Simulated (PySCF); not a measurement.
B(Cl)3(NH3) (BCl3H3N), SMILES ClB(Cl)Cl.N (of its parts, which are bonded in the computed structure), neutral, multiplicity 1.

The structure is a stationary point at PBE-D3(BJ)/def2-SVP. The structure was generated by enumeration; whether it is a known compound was not checked.

The numbers are results of PBE-D3(BJ)/def2-SVP (PySCF), not measurements.

Frequencies are harmonic and unscaled.

Modes within 1.5 cm⁻¹ of each other (mostly degenerate sets) share a row, with their intensities summed.

Computed harmonic wavenumbers and intensities:
| mode | ν (cm⁻¹) | IR (km/mol) | moving atoms (share of kinetic energy) |
|---|---|---|---|
| 1 | 144 | 0.0 | H 99 % |
| 2–3 | 196 | 9.4 | Cl 72 %, N 19 %, H 9 % |
| 4–5 | 275 | 9.1 | Cl 56 %, H 20 %, N 18 % |
| 6 | 299 | 8.4 | Cl 61 %, N 24 %, B 10 % |
| 7 | 462 | 12.6 | Cl 57 %, N 32 % |
| 8–9 | 680 | 149.1 | B 43 %, H 32 %, Cl 16 %, N 9 % |
| 10 | 750 | 83.2 | B 79 %, N 13 % |
| 11–12 | 946 | 415.8 | H 43 %, B 42 %, N 12 % |
| 13 | 1278 | 168.4 | H 82 %, N 18 % |
| 14–15 | 1538 | 46.7 | H 96 % |
| 16 | 3340 | 9.8 | H 98 % |
| 17–18 | 3468 | 88.4 | H 92 %, N 8 % |
